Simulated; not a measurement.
Born–Oppenheimer molecular dynamics of Cl2FGaH2 (6 atoms, charge 0, multiplicity 1). It starts at the highest image of a converged band, a first-order saddle point between two minima.

Method: RKS r2SCANh-D4/def2-SVP.

- ensemble: NVE (velocity Verlet)
- time step: 0.5 fs
- steps asked: 200
- starting velocities drawn for: 100 K
- seed: 6908

First frame:

```xyz
6
Properties=species:S:1:pos:R:3
Ga 0.046 -0.324 -0.142
Cl 0.173 0.008 2.345
Cl 1.899 0.362 -0.938
H -1.375 0.009 -0.616
F 0.277 -2.000 0.610
H 0.294 -1.288 1.824
```

**Question.** What does the run give?

**Answer.** The run went to its last step.

- steps done: 200
- time covered: 100 fs
- mean temperature over the second half: 600 K
- spread of the potential energy over the second half: 7.9 meV per atom
- mean potential energy of the second half above the start: -43.1 meV per atom

The conserved energy stayed within 0.15 meV per atom of its start (net change -0.13 meV per atom), so the integration is sound. The kinetic energy rose, since the run started high on the potential surface and went downhill. It ends in pieces (Cl2GaH + FH), so much of that is their flight and rotation, not heat. A run of 0.1 ps of so small a system gives no equilibrium averages. The orbitals stay closed-shell, which can raise the energy where a bond breaks towards radicals; this wasn't checked here.

**Question.** What happens to the structure?

**Answer.** Between its relaxed ends the band would form Cl2–H6 and break F5–H6. These pairs go: Cl2–H6 1.40 → 2.75 Å, F5–H6 1.41 → 0.94 Å. In the last frame they stand as before the step (other bonds may differ from the relaxed reactants and products). Also parted: Ga1–F5 1.85 → 2.57 Å. It ends as Cl2GaH + FH. Pairs count as bonded within 1.25 times the sum of covalent radii (0.12 Å more for H–H). This is one draw of velocities; another would differ in detail.

**Question.** How do temperature and energy run in time?

**Answer.** 
| time (fs) | T (K) | potential energy less start (eV) | conserved less start (meV/atom) |
| --- | --- | --- | --- |
| 0 | 100 | 0.000 | 0.00 |
| 8 | 62 | 0.020 | 0.02 |
| 16 | 37 | 0.033 | 0.03 |
| 24 | 143 | -0.022 | 0.02 |
| 32 | 161 | -0.031 | 0.05 |
| 40 | 318 | -0.112 | 0.03 |
| 48 | 431 | -0.171 | 0.03 |
| 56 | 695 | -0.308 | -0.05 |
| 64 | 698 | -0.309 | 0.06 |
| 72 | 644 | -0.281 | 0.07 |
| 80 | 553 | -0.234 | 0.02 |
| 88 | 525 | -0.220 | -0.06 |
| 96 | 544 | -0.230 | -0.12 |

Run time: 6.4 min on 4 threads of Arm Neoverse V1, on a shared host, peak memory 0.23 GiB.
